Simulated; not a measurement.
Values are calculated unless marked as measured or tabulated.
All-electron atom: Ce III in [Xe] 4f1 6s1 (not the ground configuration).

Level of theory: scalar-relativistic Kohn-Sham, r2SCAN, spin-polarised, spherical densities, finite nucleus; open shells are filled with parallel spins first (spin-orbit coupling, left out, can overturn this in heavy ions); meta-GGA in the generalised Kohn-Sham scheme; Fermi nuclear charge, rms radius 4.8771 fm (a radial shooting solver on a logarithmic mesh with Libxc functionals).

Energy parts (hartree):
part                       energy
total                  -8860.4400
kinetic                 9391.0262
electron-nucleus      -21429.3480
Hartree                 3387.2148
exchange-correlation    -209.3330

Orbitals (lengths in bohr, moments of r in powers of bohr; <r^-3> diverges for s and p1/2; r(max) is where P^2 peaks; r(90%) holds 90 % of the orbital's charge):
orbital,occ.,eigenvalue (hartree),<r^-3>,r(90%),r(max)
1s up,1,-1482.795,-,0.0443,0.01574
1s down,1,-1482.794,-,0.0443,0.01574
2s up,1,-238.6112,-,0.163,0.08902
2s down,1,-238.6112,-,0.163,0.08902
2p up,3,-213.6429,7974,0.150,0.07169
2p down,3,-213.6427,7973,0.150,0.07169
3s up,1,-52.10558,-,0.408,0.2543
3s down,1,-52.09350,-,0.408,0.2543
3p up,3,-44.11896,1602,0.414,0.2490
3p down,3,-44.10676,1603,0.414,0.2490
3d up,5,-32.78278,218.6,0.396,0.2055
3d down,5,-32.77297,218.7,0.396,0.2055
4s up,1,-11.12633,-,0.915,0.5932
4s down,1,-11.08942,-,0.915,0.5931
4p up,3,-8.50444,341.3,0.980,0.6190
4p down,3,-8.46646,341.5,0.980,0.6189
4d up,5,-4.71829,38.51,1.12,0.6522
4d down,5,-4.67845,38.54,1.12,0.6519
4f up,1,-0.75961,4.331,1.83,0.7062
4f down,0,-0.71955,4.330,1.83,0.7060
5s up,1,-2.10290,-,2.16,1.371
5s down,1,-2.07822,-,2.18,1.376
5p up,3,-1.43635,51.45,2.51,1.534
5p down,3,-1.41623,50.70,2.50,1.541
6s up,1,-0.56343,-,5.13,3.363

The highest occupied level is 6s up at -15.332 eV. The configuration is held as typed, so some empty levels lie below it. Spin moment in Bohr magnetons: 2. The electron density at the nucleus is 3.975e+05 e/bohr^3 (large components only). Summed over all electrons, <r^2> = 53.55 bohr^2, which gives a Langevin (diamagnetic) susceptibility term of -42.4 x 10^-6 cm^3/mol. The spin density at the nucleus is 29.66 e/bohr^3 (1s 0.19, 2s 0.07, 3s -1.47, 4s -0.33, 5s 3.29, 6s 27.92).

Run time: the run behind this took 0.3 s of wall time on one thread (processor not recorded).
